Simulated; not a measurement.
Values are calculated unless marked as measured or tabulated.
Task: These are the eigenvalues of the occupied orbitals of an atom or ion with whole-number occupations (hartree). Code: a radial shooting solver on a logarithmic mesh with Libxc functionals. Model: Dirac Kohn-Sham, relativistic LDA (MacDonald-Vosko exchange, VWN5 correlation), spin-unpolarised, spherical densities, finite nucleus; Fermi nuclear charge, rms radius of each element as measured or else 0.836 A^(1/3) + 0.57 fm.

1s1/2: -3430.494
2s1/2: -649.3148
2p1/2: -626.2970
2p3/2: -537.2977
3s1/2: -184.9958
3p1/2: -174.4820
3p3/2: -154.3604
3d3/2: -137.0428
3d5/2: -132.7623
4s1/2: -68.56976
4p1/2: -63.92708
4p3/2: -58.47817
4d3/2: -50.89207
4d5/2: -49.81379
4f5/2: -40.06792
4f7/2: -39.78176

Which element is it, and in what charge state? The configuration may be excited. Open shells, if any, fill j = l - 1/2 first.

Result: Z = 84, polonium, charge +30: Po30+ in [Kr] 4d10 4f8. The list shows which subshells hold electrons but not how many an open one holds; the 1s level, -3430.5 hartree, gives Z - s = 82.8 by -(Z - s)^2/2, which with screening and relativity narrows Z to a few neighbours, and the depths of the outer levels then fix element, charge and occupations together.

Timing: the run behind this needed 0.12 s on one thread (processor not recorded).
